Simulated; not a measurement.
Trial structure: Si(OH)4 (intended: SMILES O[Si](O)(O)O), flat 2D drawing taken as the geometry.

```xyz
9

O      1.1488     1.4080     0.0000
Si    -0.0001     0.2592     0.0000
O     -1.1489    -0.8897     0.0000
O     -1.1489     1.4080     0.0000
O      1.1488    -0.8897     0.0000
H      2.0693     1.1614     0.0000
H     -0.9024    -1.8098     0.0000
H     -2.0690     1.1615     0.0000
H      0.9025    -1.8089     0.0000
```
Charge 0, spin multiplicity 1.

Calculation: B3LYP (VWN5)/def2-TZVP, restricted.

After 7 energy evaluations the energy has fallen by 0.323 eV and the intended bonds are there. The end point (C2v): first-order saddle, 227i cm⁻¹. The lowest imaginary mode moves mainly H7, H9, H8, H6, O4. The symmetry of the start probably held the run here.
Displaced along the imaginary mode, the structure relaxes by a further 2.36 eV and now the bonds are those of the previous point (now against before: O–Si 1.64 against 1.66/1.70 Å; sorted bond angles differing by up to 62°). The end point (S4): minimum.

Final geometry:
Distances (Å): O1–Si2 1.636, O1–H6 0.961, Si2–O3 1.636, Si2–O4 1.636, Si2–O5 1.636, O3–H7 0.961, O4–H8 0.961, O5–H9 0.961; angles (°): Si2–O1–H6 117.4, O1–Si2–O3 106.4, O1–Si2–O4 115.7, O1–Si2–O5 106.4, O3–Si2–O4 106.4, O3–Si2–O5 115.7, O4–Si2–O5 106.4, Si2–O3–H7 117.4, Si2–O4–H8 117.4, Si2–O5–H9 117.4.

Bonds are judged by distance (1.2 times the sum of covalent radii, 1.32 for bridging hydrogen, 1.5 where pieces are held stiffly; atoms across a flat four-ring of two O, N, S or halogen bridges, and doubly bridged s-block atoms, are not joined).
